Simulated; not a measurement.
One change: `C=[C]([AlH2])[GeH3]` becomes `C=[C]([AlH2])[SiH2]O`.

PBE0-D4/def2-TZVP geometries, multiplicity 1. Each molecule was computed in one conformer, which needn't be the lowest.

Scalar relativity is left out up to krypton.

```tsv
property	`C=[C]([AlH2])[GeH3]`
HOMO energy (PBE/def2-TZVPP) / eV	-6.45
LUMO energy (B3LYP/def2-TZVPP) / eV	-2.00
size of the dipole moment (PBE/def2-TZVPP) / D	0.79
HOMO energy (ωB97M-V/def2-TZVPP) / eV	-9.76
HOMO energy (B3LYP/def2-TZVPP) / eV	-7.43
LUMO energy (ωB97M-V/def2-TZVPP) / eV	-0.07
```

Question: Give the same properties after the change, and the shifts. (Estimate.)

Answer: The calculation gave: 
| property | `C=[C]([AlH2])[SiH2]O` | shift |
| --- | --- | --- |
| HOMO energy (PBE/def2-TZVPP) / eV | -6.39 | 0.06 |
| LUMO energy (B3LYP/def2-TZVPP) / eV | -1.93 | 0.07 |
| size of the dipole moment (PBE/def2-TZVPP) / D | 0.92 | 0.13 |
| HOMO energy (ωB97M-V/def2-TZVPP) / eV | -9.76 | 0.00 |
| HOMO energy (B3LYP/def2-TZVPP) / eV | -7.41 | 0.02 |
| LUMO energy (ωB97M-V/def2-TZVPP) / eV | 0.02 | 0.09 |

Dipoles are sizes alone; their direction can turn.

B3LYP here is the variant with VWN-RPA as its local correlation; programs differ in this.

Positive LUMOs are unbound, so they and the gaps depend on the basis.

Wall times of runs on species here (11 to 12 atoms): PBE0-D4/def2-TZVPP single point (2 runs), 3.4 to 3.5 s each; B97M-V/def2-TZVPP single point, 11 s; PBE0-D4/def2-TZVP relaxation (2 runs), 32 s to 2.8 min each; PBE0-D4/def2-TZVP vibrational analysis, 2.9 min. They ran on 4 threads of Arm Neoverse V2 (where recorded). Some hosts were shared, so the times are rough. The program was a development build.
